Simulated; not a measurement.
Reactions of `Cl[Si](Cl)(Cl)[GeH3]`.

Isolated molecules relaxed with PBE0-D4/def2-TZVP; ΔE leaves out vibrations. CBS: MP2 limit from def2 TZ/QZ plus the TZ coupled-cluster correction, frozen cores. This one scheme is used for every species, atoms too. DFT in def2-TZVPP. Open shells (•) are unrestricted, without spin–orbit coupling. Spin–orbit coupling would lower the free atoms: a little for Cl, Si; clearly for Ge. Elements past krypton have def2 core potentials. For Ge, Te outer-core shells are correlated without core-valence functions, so the limit isn't a true one: a few kJ/mol of doubt a bond, and 10 to 20 or more in all where bonds break to atoms. Scalar relativity is left out up to krypton. One conformer a species, not always the lowest. Close contacts that the SMILES don't draw, and that count in the energies: Cl···Zn 2.90 Å in `[CH3][Zn][S][Si](Cl)(Cl)Cl`.

```csv
reaction,PBE0-D4 (kJ/mol),PBE-D4 (kJ/mol),MP2/CBS(def2) (kJ/mol),CCSD(T)/CBS(def2) (kJ/mol)
`Cl[Si](Cl)(Cl)[GeH3]` + H₂S → `S[Si](Cl)(Cl)Cl` + GeH₄,-37,-35,-45,-39
`Cl[Si](Cl)(Cl)[GeH3]` + `O[SiH](F)F` → `F[SiH](F)[O][GeH3]` + `Cl[SiH](Cl)Cl`,-9,-3,-22,-22
`Cl[Si](Cl)(Cl)[GeH3]` → 3 Cl• + Ge• + 3 H• + Si•,2331,2346,2399,2350
`Cl[Si](Cl)(Cl)[GeH3]` + `OC(O)O` → `OC(O)[O][GeH3]` + `Cl[SiH](Cl)Cl`,5,9,-10,-9
`Cl[Si](Cl)(Cl)[GeH3]` + `[CH3][Zn][S][Si](F)(F)F` → `[CH3][Zn][S][Si](Cl)(Cl)Cl` + `F[Si](F)(F)[GeH3]`,7,5,2,5
`Cl[Si](Cl)(Cl)[GeH3]` → `[GeH3]`• + `Cl[Si](Cl)Cl`•,310,305,337,331
`Cl[Si](Cl)(Cl)[GeH3]` + `BC(=C)O` → `BC(=C)[O][GeH3]` + `Cl[SiH](Cl)Cl`,14,18,-2,0
`Cl[Si](Cl)(Cl)[GeH3]` → `Cl[SiH](Cl)Cl` + `[GeH2]`,201,196,203,187
`Cl[Si](Cl)(Cl)[GeH3]` + H₂ → `Cl[SiH](Cl)[GeH3]` + HCl,80,83,92,80
`Cl[Si](Cl)(Cl)[GeH3]` + H₂Te → `Cl[Si](Cl)(Cl)[TeH]` + GeH₄,-36,-34,-51,-40
```

Largest T1 diagnostic: 0.013, for `[CH3][Zn][S][Si](F)(F)F`.

Wall times of runs on species here (2 to 12 atoms): PBE0-D4/def2-TZVPP single point (22 runs), 0.05 to 15 s each on 2 to 4 threads, plus one NVIDIA H100 GPU for 2 of the runs; PBE0-D4/def2-TZVP vibrational analysis (20 runs), 0.15 s to 6.5 min each on 2 to 4 threads, plus one NVIDIA H100 GPU for 2 of the runs. They ran on various AMD EPYC, Arm Neoverse and Intel Xeon processors (where recorded). Some hosts and some GPUs were shared with other jobs. The program was a development build.
